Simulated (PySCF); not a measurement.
Compound: C4HF5N (doublet state).
Cartesian coordinates in Å at the GFN2-xTB level; atoms count from 1:
```
atom  x, y, z in Å
N1    -0.554    2.806   -0.357
C2    -0.338    1.676   -0.234
C3    -0.082    0.338   -0.097
C4    -1.175   -0.683    0.015
F5    -2.389   -0.132   -0.134
F6    -1.049   -1.641   -0.931
C7     1.335   -0.163   -0.070
F8     1.454   -1.234    0.728
F9     1.761   -0.533   -1.284
F10    2.187    0.760    0.379
H11   -1.144   -1.191    1.001
```

The hyperfine couplings belong to this conformer and change with its torsions.

The species is `N#C[C](C(F)F)C(F)(F)F` [radical].

Computed with UKS B3LYP, pcH-1 on C F H N, non-relativistic, mean-field spin-orbit, GIAO (PySCF 2.14.0). Geometry: GFN2-xTB, one conformer, isolated molecule. Couplings are sensitive to structure, and on GFN2-xTB geometries they can be far from those on DFT ones. No stability test was run, so a lower SCF solution isn't excluded.

Question: Match the computed a_iso(13C) values +76.2, -61.6, -33.6, -21.8 MHz with the sites C2; C3; C4; C7.

Answer: 
```
site  a_iso (MHz)  ρ(0) (bohr⁻³)                 position  distance from C3 (Å)  spin population  largest |T| (MHz)
  C2        -61.6        -0.0548           1 bond from C3                  1.37            -0.22               23.5
  C3        +76.2        +0.0678  largest spin population                  0.00            +0.81              135.2
  C4        -21.8        -0.0194           1 bond from C3                  1.50            -0.04                1.7
  C7        -33.6        -0.0299           1 bond from C3                  1.50            -0.04                1.5
```

Question: The isotropic 19F couplings, averaged over equivalent nuclei, are +55.6, +33.6 MHz. Assign them to F5/F6; F8/F9/F10.

Answer: 
| site | a_iso (MHz) | ρ(0) (bohr⁻³) | position | distance from C3 (Å) | bound to | spin population there | largest \|T\| (MHz) |
| --- | --- | --- | --- | --- | --- | --- | --- |
| F5/F6 | +55.6 | +0.0132 | 2 bonds from C3 | 2.35 | C4 | -0.04 | 53.2 |
| F8/F9/F10 | +33.6 | +0.0080 | 2 bonds from C3 | 2.35 | C7 | -0.04 | 65.6 |

ρ(0) is the spin density at the nucleus and T the dipolar tensor; entries for several nuclei are means. Largest spin populations (Mulliken): C3 (+0.81), N1 (+0.41) and C2 (-0.22). The positive populations add up to 1.30 and the negative ones to -0.30, together 2S = 1. The angles at C3 add up to 360.0°, so it is planar.

Class means assume fast exchange of nuclei equivalent by connectivity; if that motion is slow, each nucleus keeps its own coupling. The three 19F nuclei of mean +33.6 MHz run from 7.6 to 80.4 MHz in the frozen geometry. The 19F value of +55.6 MHz is a mean of couplings from 4.6 to 106.7 MHz in this one geometry, not an average over conformers.

The PySCF run behind this (11 atoms in its input) needed 69 s (wall time) on one thread of Arm Neoverse V1, with a peak memory of 1 GiB. The host was shared with other jobs.
